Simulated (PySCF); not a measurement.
Isomers of CH10GeOSi2, mass 167.948 u with the commonest isotopes. Computed with PBE0-D3(BJ)/def2-SVP geometry optimisation, gas phase in PySCF 2.14.0. One conformer each, none proved a minimum here; rigid rotors.

Question: Order these by radius of gyration √(Σ m r²/M), smallest first.
A. `[SiH3:1][CH2:2][GeH2:3][O:4][SiH3:5]` with Si1–C2–Ge3–O4 36°, C2–Ge3–O4–Si5 74°
B. `[CH3:1][Si@@H:2]([GeH3:3])[O:4][SiH3:5]` with C1–Si2–O4–Si5 -96°
C. `[CH3:1][SiH2:2][Si@H:3]([OH:4])[GeH3:5]` with C1–Si2–Si3–O4 -46°, Si2–Si3–O4–H -176°
D. `[SiH3:1][O:2][SiH2:3][CH2:4][GeH3:5]` with Si1–O2–Si3–C4 -26°, O2–Si3–C4–Ge5 62°
E. `[CH3:1][O:2][GeH2:3][SiH2:4][SiH3:5]` with C1–O2–Ge3–Si4 64°, O2–Ge3–Si4–Si5 -55°

Answer: A (1.857 Å), E (1.919 Å), B (2.005 Å), D (2.029 Å), C (2.125 Å).

Question: Order these by rotational constant A, smallest first.
A. `[CH3:1][O:2][GeH2:3][SiH2:4][SiH3:5]` with C1–O2–Ge3–Si4 64°, O2–Ge3–Si4–Si5 -55°
B. `[CH3:1][Si@@H:2]([GeH3:3])[O:4][SiH3:5]` with C1–Si2–O4–Si5 -96°
C. `[CH3:1][SiH2:2][Si@H:3]([OH:4])[GeH3:5]` with C1–Si2–Si3–O4 -46°, Si2–Si3–O4–H -176°
D. `[SiH3:1][O:2][SiH2:3][CH2:4][GeH3:5]` with Si1–O2–Si3–C4 -26°, O2–Si3–C4–Ge5 62°
E. `[SiH3:1][CH2:2][GeH2:3][O:4][SiH3:5]` with Si1–C2–Ge3–O4 36°, C2–Ge3–O4–Si5 74°

Answer: E (2090 MHz), B (2331 MHz), A (2553 MHz), D (2656 MHz), C (3603 MHz).

Question: Order these by rotational constant B, largest first.
A. `[SiH3:1][O:2][SiH2:3][CH2:4][GeH3:5]` with Si1–O2–Si3–C4 -26°, O2–Si3–C4–Ge5 62°
B. `[SiH3:1][CH2:2][GeH2:3][O:4][SiH3:5]` with Si1–C2–Ge3–O4 36°, C2–Ge3–O4–Si5 74°
C. `[SiH3:1][CH:2]([SiH3:3])[O:4][GeH3:5]` with Si1–C2–O4–Ge5 -133°
D. `[CH3:1][SiH2:2][Si@H:3]([OH:4])[GeH3:5]` with C1–Si2–Si3–O4 -46°, Si2–Si3–O4–H -176°
E. `[CH3:1][Si@@H:2]([GeH3:3])[O:4][SiH3:5]` with C1–Si2–O4–Si5 -96°
F. `[CH3:1][O:2][GeH2:3][SiH2:4][SiH3:5]` with C1–O2–Ge3–Si4 64°, O2–Ge3–Si4–Si5 -55°

Answer: B (1394 MHz), F (1138 MHz), E (1036 MHz), A (970.1 MHz), C (948.6 MHz), D (790.8 MHz).

```json
{"SMILES": "[SiH3]O[SiH2][CH2][GeH3]", "point group": "C1", "Ia (u·Å²)": "190.31", "Ib (u·Å²)": "520.96", "Ic (u·Å²)": "672.21", "κ": "-0.77", "μa (D)": "0.78", "μb (D)": "0.22", "μc (D)": "0.62"}
{"SMILES": "C[O][GeH2][SiH2][SiH3]", "point group": "C1", "Ia (u·Å²)": "197.94", "Ib (u·Å²)": "444.17", "Ic (u·Å²)": "594.39", "κ": "-0.66", "μa (D)": "0.83", "μb (D)": "0.10", "μc (D)": "0.71"}
{"SMILES": "[SiH3][CH2][GeH2][O][SiH3]", "point group": "C1", "Ia (u·Å²)": "241.81", "Ib (u·Å²)": "362.60", "Ic (u·Å²)": "554.40", "κ": "-0.18", "μa (D)": "1.07", "μb (D)": "1.08", "μc (D)": "1.14"}
{"SMILES": "[SiH3]C([SiH3])[O][GeH3]", "point group": "C1", "Ia (u·Å²)": "188.78", "Ib (u·Å²)": "532.77", "Ic (u·Å²)": "686.58", "κ": "-0.78", "μa (D)": "1.28", "μb (D)": "0.12", "μc (D)": "1.15"}
{"SMILES": "C[Si@@H]([GeH3])O[SiH3]", "point group": "C1", "Ia (u·Å²)": "216.78", "Ib (u·Å²)": "487.88", "Ic (u·Å²)": "645.14", "κ": "-0.67", "μa (D)": "0.06", "μb (D)": "0.70", "μc (D)": "0.54"}
{"SMILES": "C[SiH2][Si@H](O)[GeH3]", "point group": "C1", "Ia (u·Å²)": "140.28", "Ib (u·Å²)": "639.05", "Ic (u·Å²)": "736.95", "κ": "-0.93", "μa (D)": "0.14", "μb (D)": "0.95", "μc (D)": "0.40"}
```

Timing: 6 timed runs behind this (PBE0-D3(BJ)/def2-SVP geometry optimisation; inputs of 15 atoms) took 56 s to 3.6 min of wall time each (median 2.1 min), on one thread of various Arm Neoverse processors. The hosts were shared with other jobs, which can slow a run.
